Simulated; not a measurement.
The plutonium ion Pu3+, 91 electrons, occupied as [Rn] 5f5.

All-electron calculation, Dirac Kohn-Sham, PBE, spin-unpolarised, spherical densities, point nucleus; open shells are shared between the two j in proportion to 2j + 1. Program: a radial shooting solver on a logarithmic mesh with Libxc functionals.

Energy parts (eV):
part                       energy
total                  -807921.43
kinetic                1004080.19
electron-nucleus      -2096430.46
Hartree                 297970.86
exchange-correlation    -13542.02

Orbitals (lengths in bohr, moments of r in powers of bohr; <r^-3> diverges for s and p1/2; r(max) is where P^2 peaks):
| orbital | occ. | eigenvalue (eV) | <r^-3> | <r> | r(max) |
|---|---|---|---|---|---|
| 1s1/2 | 2 | -122130.4 | - | 0.01320 | 0.007793 |
| 2s1/2 | 2 | -23015.78 | - | 0.05462 | 0.04692 |
| 2p1/2 | 2 | -22201.49 | - | 0.04412 | 0.03330 |
| 2p3/2 | 4 | -17936.45 | 38220 | 0.05464 | 0.04251 |
| 3s1/2 | 2 | -5869.088 | - | 0.1424 | 0.1326 |
| 3p1/2 | 2 | -5500.535 | - | 0.1336 | 0.1226 |
| 3p3/2 | 4 | -4512.118 | 9568 | 0.1525 | 0.1409 |
| 3d3/2 | 4 | -3936.672 | 1707 | 0.1313 | 0.1082 |
| 3d5/2 | 6 | -3738.745 | 1297 | 0.1369 | 0.1130 |
| 4s1/2 | 2 | -1533.428 | - | 0.3089 | 0.2949 |
| 4p1/2 | 2 | -1366.605 | - | 0.3069 | 0.2907 |
| 4p3/2 | 4 | -1106.101 | 2555 | 0.3440 | 0.3258 |
| 4d3/2 | 4 | -842.9515 | 429.4 | 0.3398 | 0.3132 |
| 4d5/2 | 6 | -795.4146 | 317.3 | 0.3508 | 0.3232 |
| 4f5/2 | 6 | -449.2473 | 79.38 | 0.3379 | 0.2735 |
| 4f7/2 | 8 | -436.6272 | 74.08 | 0.3433 | 0.2779 |
| 5s1/2 | 2 | -363.4042 | - | 0.6396 | 0.6093 |
| 5p1/2 | 2 | -297.6779 | - | 0.6638 | 0.6258 |
| 5p3/2 | 4 | -234.3812 | 618.2 | 0.7430 | 0.6978 |
| 5d3/2 | 4 | -138.5389 | 86.81 | 0.8265 | 0.7498 |
| 5d5/2 | 6 | -129.1064 | 63.17 | 0.8543 | 0.7731 |
| 6s1/2 | 2 | -75.0051 | - | 1.402 | 1.289 |
| 6p1/2 | 2 | -55.6638 | - | 1.555 | 1.402 |
| 6p3/2 | 4 | -45.0350 | 99.96 | 1.776 | 1.594 |
| 5f5/2 | 2.14286 | -28.7577 | 7.552 | 1.280 | 0.9720 |
| 5f7/2 | 2.85714 | -27.6208 | 6.863 | 1.313 | 0.9911 |
| 6d3/2 | 0 | -23.2539 | 8.466 | 2.425 | 2.071 |
| 7s1/2 | 0 | -22.5478 | - | 3.182 | 2.961 |
| 6d5/2 | 0 | -22.3465 | 6.078 | 2.513 | 2.151 |

The highest occupied level is 5f7/2 at -27.621 eV. For comparison, the ionisation energy in NIST's Atomic Spectra Database is 35.0 eV (semi-empirical). In exact Kohn-Sham theory the highest level is minus the ionisation energy, but local and semilocal functionals leave it too shallow, through self-interaction and a potential that decays too fast; potentials with the right tail come closer. The density falls to 0.001 e/bohr^3 at r = 3.54 bohr. Summed over all electrons, <r^2> = 51.30 bohr^2, which gives a Langevin (diamagnetic) susceptibility term of -40.6 x 10^-6 cm^3/mol.

Beside tabulated values, note that spin-unpolarised runs miss the spin-polarisation part of the exchange energy of open shells.

Run time: the calculation behind this took 0.31 s (wall time) on one thread (processor not recorded).
